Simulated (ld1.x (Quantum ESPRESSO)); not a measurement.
# revPBE PAW dataset for bromine (Br), fully relativistic all-electron reference.

```
Element                 : Br
Generator               : ld1.x (Quantum ESPRESSO) 7.5
Type                    : PAW
Functional              : revPBE
Relativity              : fully relativistic
Frozen core             : [Ar]
Valence charge          : 17
Reference configuration : 3d10 4s2 4p5
Partial waves           : 4s (bound): rcut 0.95, rcutus 1.25 bohr; 4s channel at -0.95 Ry: rcut 0.95, rcutus 1.25 bohr; 4p (bound): rcut 1.40, rcutus 1.90 bohr; 4p channel at 1.65 Ry: rcut 1.40, rcutus 1.90 bohr; 3d (bound): rcut 0.80, rcutus 0.90 bohr; 3d channel at -4.55 Ry: rcut 0.80, rcutus 0.90 bohr
Local potential         : all-electron potential smoothed inside 0.70 bohr (lloc = -2)
Core correction         : a·sin(br)/r model core inside 0.70 bohr
Augmentation charge     : BESSEL, radius 0.80 bohr
```

Open shells are filled in proportion to 2j + 1 (rel_dist='average').

All-electron outer shells of the reference configuration (revPBE, scalar-relativistic, ld1.x):

```
shell  level (eV)  outermost node (bohr)  outermost maximum (bohr)
   3s     -238.13                   0.23                      0.48
   3p     -173.48                   0.21                      0.48
   3d      -66.65                      –                      0.43
   4s      -20.08                   0.67                      1.43
   4p       -7.82                   0.70                      1.68
```

Does the generator finish with these settings?

No. ld1.x (Quantum ESPRESSO) 7.5 stopped with "compute_chi: chi too large beyond r_c": the function χ = (ε − T − V_loc)φ does not vanish beyond the cutoff radius.

Run time: the calculation behind this lasted 0.12 s of wall time on one thread (processor not recorded).
